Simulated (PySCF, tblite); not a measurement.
Isomers of C6H9O2 (doublet state). Method: GFN2-xTB as coded in tblite; computed harmonic values from a numerical Hessian at the method's own geometry, unscaled. Errors from tens to a few hundred cm⁻¹ against measured bands are possible. One conformer each. Open shells enter through the occupations alone, without spin polarisation, and single modes of such species can be off by tens of per cent.

Electronic energies: B3LYP/pcH-1 single points on the GFN2-xTB geometries (PySCF, gas phase).

```tsv
SMILES	electronic energy, lowest = 0 (kJ/mol)
CC/C(C)=C/O[C]=O	54.4
COC[C](O)C1=CC1	236.1
[CH2]C(=O)CC(=O)CC	0.0
[CH2][C@@]1(C)CC(=O)CO1	68.6
CCCOC[C]=C=O	152.4
CC(C)O[C]1CC1=O	169.4
[CH2]OC(=O)C(=C)CC	40.4
COC(=O)[C]1CCC1	34.1
```

Problem. How do GFN2-xTB zero-point energies change the relative energies?

Solution. 
| SMILES | ZPE (kJ/mol) | of it from modes above 1550 cm⁻¹ | electronic (kJ/mol) | with ZPE, lowest = 0 (kJ/mol) | lowest mode (cm⁻¹) | rings |
| --- | --- | --- | --- | --- | --- | --- |
| [CH2]C(=O)CC(=O)CC | 352.0 | 183.7 | 0.0 | 0.0 | 43 | 0 |
| COC(=O)[C]1CCC1 | 357.6 | 170.5 | 34.1 | 39.7 | 57 | 1 |
| [CH2]OC(=O)C(=C)CC | 351.5 | 185.5 | 40.4 | 39.9 | 51 | 0 |
| CC/C(C)=C/O[C]=O | 356.9 | 184.5 | 54.4 | 59.3 | 19i | 0 |
| [CH2][C@@]1(C)CC(=O)CO1 | 351.6 | 174.1 | 68.6 | 68.3 | 66 | 1 |
| CCCOC[C]=C=O | 356.0 | 172.3 | 152.4 | 156.5 | 38 | 0 |
| CC(C)O[C]1CC1=O | 354.6 | 174.3 | 169.4 | 172.1 | 27 | 1 |
| COC[C](O)C1=CC1 | 350.1 | 173.9 | 236.1 | 234.2 | 45 | 1 |

The zero-point energies span 7.5 kJ/mol, from `COC[C](O)C1=CC1` to `COC(=O)[C]1CCC1`. Slightly imaginary modes are left out of the zero-point energy: `CC/C(C)=C/O[C]=O` 18.5i cm⁻¹. The order is unchanged.

Problem. And how do the electronic energies of GFN2-xTB itself compare?

Solution. `[CH2]C(=O)CC(=O)CC` 71.7; `COC(=O)[C]1CCC1` 0.0; `[CH2]OC(=O)C(=C)CC` 77.1; `CC/C(C)=C/O[C]=O` 70.4; `[CH2][C@@]1(C)CC(=O)CO1` 63.8; `CCCOC[C]=C=O` 117.3; `CC(C)O[C]1CC1=O` 115.5; `COC[C](O)C1=CC1` 209.2 kJ/mol, lowest = 0. Against the energies above, taken from the same isomer `[CH2]C(=O)CC(=O)CC`, the largest difference is 125.6 kJ/mol.

Problem. What do entropy and thermal enthalpy add at 298.15 K and 1 bar (rigid rotor, harmonic oscillator, one conformer each)?

Solution. 
```csv
SMILES,point group,symmetry number,S (J/(mol K)),H − H(0) (kJ/mol),ZPE + H − H(0) − TS (kJ/mol)
[CH2]C(=O)CC(=O)CC,C1,1,407.5,27.34,257.8
[CH2]OC(=O)C(=C)CC,C1,1,400.7,27.35,259.4
[CH2][C@@]1(C)CC(=O)CO1,C1,1,382.0,25.37,263.1
CCCOC[C]=C=O,C1,1,410.0,27.32,261.1
CC(C)O[C]1CC1=O,C1,1,407.9,27.35,260.4
COC[C](O)C1=CC1,C1,1,401.7,27.34,257.7
```

S holds R ln(2S + 1) for the spin.

Not tabulated: `COC(=O)[C]1CCC1` (point group not settled); `CC/C(C)=C/O[C]=O` (lowest mode only 18i cm⁻¹).

Wall times with 17 atoms in the input: PySCF (8 runs), 68 to 94 s each. They ran on one thread of Arm Neoverse V1 or Arm Neoverse V2. Each time covers all that its run computed. The hosts were shared with other jobs, which can slow a run.
